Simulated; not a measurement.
Consider the formal exchange of groups at the Si–Si bond: `CO[Si](N)([SiH3])Cl` + `CO[SiH](Cl)Cl` → `CO[Si]([SiH3])(Cl)Cl` + `CO[SiH](N)Cl`.

Isolated molecules relaxed with PBE0-D4/def2-TZVP; ΔE leaves out vibrations. CCSD(T)/CBS adds triple-zeta CCSD(T) − MP2 to the extrapolated MP2 energy (def2 sets, frozen cores). Functionals use def2-TZVPP. B3LYP here is the variant with VWN-RPA as its local correlation; programs differ in this. One conformer a species, not always the lowest.

**Question.** Is it downhill or uphill in electronic energy at CCSD(T)/CBS, and by how much? (An estimate is asked.)

**Answer.** The calculation gave: Nearly level: ΔE = -1.6 kJ/mol.

**Question.** What do these levels give: B3LYP-D4, PBE0, MP2/def2-TZVPP, SCS-MP2/def2-TZVPP, CCSD/def2-TZVPP, MP2/CBS(def2)? (Best estimate.)

**Answer.** The calculation gave: B3LYP-D4 -1.9, PBE0 -1.9, MP2/def2-TZVPP -2.2, SCS-MP2/def2-TZVPP -2.1, CCSD/def2-TZVPP -1.7, MP2/CBS(def2) -2.2 kJ/mol.

Largest T1 diagnostic among the species: 0.011.

Wall-clock times of runs on species here: PBE0-D4/def2-TZVP vibrational analysis (2 runs), 2.3 to 2.7 min each. They ran on 4 threads of Arm Neoverse V1. Shared hosts; development build.
